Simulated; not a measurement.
Ligand exchange: GaH2Br + C4H11N → GaH2(NH2) + C4H9Br

Species: GaH2Br `[GaH2][Br]`, singlet; C4H11N (butylamine) `CCCCN`, singlet; GaH2(NH2), singlet; C4H9Br (1-bromobutane) `CCCCBr`, singlet. The partners trade Br for NH2: Ga–Br and C–NH2 bonds give way to Ga–NH2 and C–Br.

Shapes, held fixed at every level: PBE0-D4/def2-TZVP. Flexible molecules stand in one conformer, not always the lowest. Programs: an electronic-structure code. Electronic energies: no zero-point or thermal term.

```csv
level,kind,ΔE (kJ/mol),less CCSD(T)/def2-TZVPP
HF/def2-TZVPP,Hartree–Fock,+78.8,+24.6
PBE-D4/def2-TZVPP,GGA,+55.5,+1.3
B3LYP-D4/def2-TZVPP,global hybrid,+58.1,+3.9
wB97X-V/def2-TZVPP,range-separated hybrid,+60.7,+6.5
B2PLYP/def2-TZVPP,double hybrid,+55.2,+1.0
MP2/def2-TZVPP,perturbation theory,+50.3,-3.9
CCSD(T)/def2-TZVPP,coupled cluster or CI,+54.2,0.0
```

The highest level, CCSD(T)/def2-TZVPP, gives ΔE = +54.2 kJ/mol; the levels span +50.3 to +78.8. The column of differences is taken from that level and isn't an error. No measured value is set beside it here. Relativity is left out for Br, Ga. Outer-core shells of Br, Ga are correlated, in sets that cover them unevenly.

Timing: 23 timed runs behind this (inputs of 4 to 16 atoms) took 0.4 s to 2.9 min of wall time each (median 4 s), on 2 to 4 threads of various AMD EPYC and Intel Xeon processors (where recorded), plus one NVIDIA H100 GPU for 6 of the runs. Some hosts and some GPUs were shared, and the program was a development build.
